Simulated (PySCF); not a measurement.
# Nuclear quadrupole coupling in `C#Cc1pcc(C=O)s1`

C6H3OPS.
Bonds: C1–C2 (triple), C2–C3, C3–P4 (aromatic), P4–C5 (aromatic), C5–C6 (aromatic), C6–C7, C7–O8 (double), C6–S9 (aromatic), C3–S9 (aromatic). Hydrogens: H10 on C1; H11 on C5; H12 on C7.

Field gradients from the PBE0/pcSseg-1 density (PySCF, non-relativistic), principal values in atomic units, ordered |Vxx| ≤ |Vyy| ≤ |Vzz|:

| atom | Vxx | Vyy | Vzz |
| --- | --- | --- | --- |
| O8 | 0.5151 | 1.4653 | -1.9805 |
| S9 | -0.4391 | -1.3458 | 1.7849 |

Q: Find the asymmetry η = (Vxx − Vyy)/Vzz and the couplings χ = eQV/h (234.96 MHz × Q in barn × V in au), with Q(17O) = −0.0256 b, Q(33S) = −0.0678 b.

A: 
```json
{"atom": "O8", "environment": "aldehyde oxygen", "nucleus": "17O", "η": "0.48", "χzz (MHz)": "11.91", "χxx (MHz)": "-3.10", "χyy (MHz)": "-8.81"}
{"atom": "S9", "environment": "thiophene-type sulfur", "nucleus": "33S", "η": "0.51", "χzz (MHz)": "-28.43", "χxx (MHz)": "7.00", "χyy (MHz)": "21.44"}
```

The tensor is traceless: Vxx + Vyy + Vzz = 0.

Q: What is Vzz at S9 in SI units (1 au = 9.71736 × 10²¹ V/m²)?

A: 1.7849 au = 17.344 × 10²¹ V/m².

Q: What couplings would deuterons (Q(2H) = 0.00286 b) have in place of the hydrogens, at this geometry?

A: 
| atom | bonded to | bond length (Å) | Vzz (au) | η | χzz (kHz) |
| --- | --- | --- | --- | --- | --- |
| H10 | C1 | 1.049 | 0.3947 | 0.00 | 265 |
| H11 | C5 | 1.079 | 0.3301 | 0.06 | 222 |
| H12 | C7 | 1.108 | 0.2682 | 0.04 | 180 |

Geometry: GFN2-xTB, one conformer, isolated molecule. GFN2-xTB bond lengths can be off by several hundredths of an ångström, more for odd bonds, and the gradients follow them. The basis is small and wasn't made for field gradients, so the couplings can be 20 % off.

The values belong to the conformer `[CH:1]#[C:2][c:3]1[p:4][cH:5][c:6]([CH:7]=[O:8])[s:9]1`: C5–C6–C7–O8 180°.

The PBE0/pcSseg-1 NMR shielding run behind this (12 atoms in its input) needed 28 s of wall time on one thread (processor not recorded).
